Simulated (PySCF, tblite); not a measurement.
Isomers of C8H13NSi. Level: GFN2-xTB in tblite, geometry and Hessian alike; calculated harmonic values, unscaled, isolated species. Errors from tens to a few hundred cm⁻¹ against measured bands are possible. Modes of hydrogen on silicon can be 10 to 20 % off. One conformer each.

Electronic energies: PBE0/pcSseg-1 single points on the GFN2-xTB geometries (PySCF, gas phase).

```
                        SMILES  electronic energy, lowest = 0 (kJ/mol)
           C[Si](C)(C)c1ccccn1                                     3.9
C=C(C)[C@@H]1C[SiH2][C@H]1CC#N                                   247.1
       CCC/C=C/C(C#N)=C/[SiH3]                                   248.4
     CC#C[C@]1(N2CC2)CC[SiH2]1                                   443.9
         c1ccn([SiH2]CC2CC2)c1                                   130.9
        C#CC[Si@](C)(C#N)C(C)C                                   214.7
           C[Si](C)(C)c1ccncc1                                     0.0
```

Task: How do GFN2-xTB zero-point energies change the relative energies?

Result: 
| SMILES | ZPE (kJ/mol) | of it from modes above 1550 cm⁻¹ | electronic (kJ/mol) | with ZPE, lowest = 0 (kJ/mol) | lowest mode (cm⁻¹) | rings |
| --- | --- | --- | --- | --- | --- | --- |
| C[Si](C)(C)c1ccncc1 | 490.7 | 246.5 | 0.0 | 0.0 | 18 | 1 |
| C[Si](C)(C)c1ccccn1 | 489.7 | 256.0 | 3.9 | 3.0 | 9i | 1 |
| c1ccn([SiH2]CC2CC2)c1 | 488.8 | 239.6 | 130.9 | 129.0 | 16 | 2 |
| C#CC[Si@](C)(C#N)C(C)C | 484.6 | 264.1 | 214.7 | 208.7 | 22 | 0 |
| C=C(C)[C@@H]1C[SiH2][C@H]1CC#N | 482.8 | 250.0 | 247.1 | 239.3 | 37 | 1 |
| CCC/C=C/C(C#N)=C/[SiH3] | 472.5 | 254.7 | 248.4 | 230.3 | 5i | 0 |
| CC#C[C@]1(N2CC2)CC[SiH2]1 | 480.7 | 239.8 | 443.9 | 433.9 | 33 | 2 |

The zero-point energies span 18.2 kJ/mol, from `CCC/C=C/C(C#N)=C/[SiH3]` to `C[Si](C)(C)c1ccncc1`. Slightly imaginary modes are left out of the zero-point energy: `C[Si](C)(C)c1ccccn1` 8.6i cm⁻¹ and `CCC/C=C/C(C#N)=C/[SiH3]` 5.4i cm⁻¹. The lowest isomer stays, but the order above it changes.

Task: And how do the electronic energies of GFN2-xTB itself compare?

Result: `C[Si](C)(C)c1ccncc1` 85.2; `C[Si](C)(C)c1ccccn1` 89.1; `c1ccn([SiH2]CC2CC2)c1` 0.0; `C#CC[Si@](C)(C#N)C(C)C` 342.0; `C=C(C)[C@@H]1C[SiH2][C@H]1CC#N` 203.9; `CCC/C=C/C(C#N)=C/[SiH3]` 201.9; `CC#C[C@]1(N2CC2)CC[SiH2]1` 267.8 kJ/mol, lowest = 0. Against the energies above, taken from the same isomer `C[Si](C)(C)c1ccncc1`, the largest difference is 261.3 kJ/mol.

Wall-clock times with 23 atoms in the input, where recorded: PBE0/pcSseg-1 NMR shielding in PySCF (7 runs), 31 s to 2.8 min each. They ran on one thread of various AMD EPYC, Arm Neoverse and Intel Xeon processors (where recorded). The times give a sense of scale. Some hosts were shared with other jobs, which can slow a run.
